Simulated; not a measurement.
Values are calculated unless marked as measured or tabulated.
All-electron atom: Rb in [Kr] 4f1 (not the ground configuration).

Code: a radial shooting solver on a logarithmic mesh with Libxc functionals. Model: non-relativistic Kohn-Sham, Wu-Cohen GGA, spin-polarised, spherical densities, point nucleus; open shells are filled with parallel spins first (spin-orbit coupling, left out, can overturn this in heavy ions); relativity is left out, which matters for an element this heavy.

Energy parts (eV):
part                       energy
total                  -79976.373
kinetic                 79932.708
electron-nucleus      -190810.699
Hartree                 33584.360
exchange-correlation    -2682.741

Orbitals (lengths in bohr, moments of r in powers of bohr; <r^-3> diverges for s and p1/2; r(90%) holds 90 % of the orbital's charge):
\begin{tabular}{lrrrrrr}
orbital & occ. & eigenvalue (eV) & r(90%) & <1/r> & <r^4> & <r^-3> \\ \hline
1s up & 1 & -14744.05 & 0.0735 & 36.48 & 0.00001323 & - \\
1s down & 1 & -14744.05 & 0.0735 & 36.48 & 0.00001323 & - \\
2s up & 1 & -1945.966 & 0.281 & 8.130 & 0.002623 & - \\
2s down & 1 & -1945.966 & 0.281 & 8.130 & 0.002623 & - \\
2p up & 3 & -1767.768 & 0.255 & 8.116 & 0.001797 & 1520 \\
2p down & 3 & -1767.768 & 0.255 & 8.116 & 0.001797 & 1520 \\
3s up & 1 & -290.6918 & 0.775 & 2.725 & 0.1541 & - \\
3s down & 1 & -290.6918 & 0.775 & 2.725 & 0.1541 & - \\
3p up & 3 & -226.3689 & 0.796 & 2.620 & 0.1715 & 228.2 \\
3p down & 3 & -226.3689 & 0.796 & 2.620 & 0.1715 & 228.2 \\
3d up & 5 & -110.2705 & 0.852 & 2.394 & 0.2340 & 30.87 \\
3d down & 5 & -110.2705 & 0.852 & 2.394 & 0.2340 & 30.87 \\
4s up & 1 & -34.7396 & 2.18 & 0.9013 & 9.803 & - \\
4s down & 1 & -34.7396 & 2.18 & 0.9013 & 9.802 & - \\
4p up & 3 & -19.9029 & 2.59 & 0.7693 & 19.62 & 22.63 \\
4p down & 3 & -19.9027 & 2.59 & 0.7694 & 19.61 & 22.63 \\
4f up & 1 & -0.4709 & 23.0 & 0.06435 & 126500 & 0.0003668 \\
\end{tabular}

The highest occupied level is 4f up at -0.471 eV. The electron density at the nucleus is 3.506e+04 e/bohr^3. Virial ratio -V/T = 2.00055. Summed over all electrons, <r^2> = 340.1 bohr^2, which gives a Langevin (diamagnetic) susceptibility term of -269 x 10^-6 cm^3/mol.

Run time: the calculation behind this needed 0.26 s (wall time) on one thread (processor not recorded).
